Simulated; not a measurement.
Reactions of `C[SiH](C)OP`.

Isolated molecules relaxed with PBE0-D4/def2-TZVP; ΔE leaves out vibrations. CBS: MP2 limit from def2 TZ/QZ plus the TZ coupled-cluster correction, frozen cores. Functionals use def2-TZVPP. Elements past krypton have def2 core potentials. For Br, Ge, Se, Sn outer-core shells are correlated without core-valence functions, which leaves a few kJ/mol of doubt a bond. Scalar relativity is left out up to krypton. One conformer a species, not always the lowest.

```csv
reaction,r2SCAN-D4 (kJ/mol),ωB97M-V (kJ/mol),ωB97X-V (kJ/mol),CCSD(T)/CBS(def2) (kJ/mol)
`C[SiH](C)OP` + `[CH3][Sn][Br]` → `C[CH2][Sn][Br]` + `C[SiH2]OP`,68,66,63,61
`C[SiH](C)OP` + `CCOC` → `COC(C)C` + `C[SiH2]OP`,44,42,39,39
`C[SiH](C)OP` + `FC[SiH2][SiH3]` → `CC(F)[SiH2][SiH3]` + `C[SiH2]OP`,38,38,35,36
`C[SiH](C)OP` + `[OH][GeH2][SeH]` → `C[O][GeH2][SeH]` + `C[SiH2]OP`,105,104,98,104
```

Largest T1 diagnostic: 0.012, for `FC[SiH2][SiH3]`.

Wall times of runs on species here: PBE0-D4/def2-TZVP vibrational analysis (5 runs), 57 s to 5.2 min each. They ran on 2 to 4 threads of various Arm Neoverse and Intel Xeon processors (where recorded). Some shared hosts; development build.
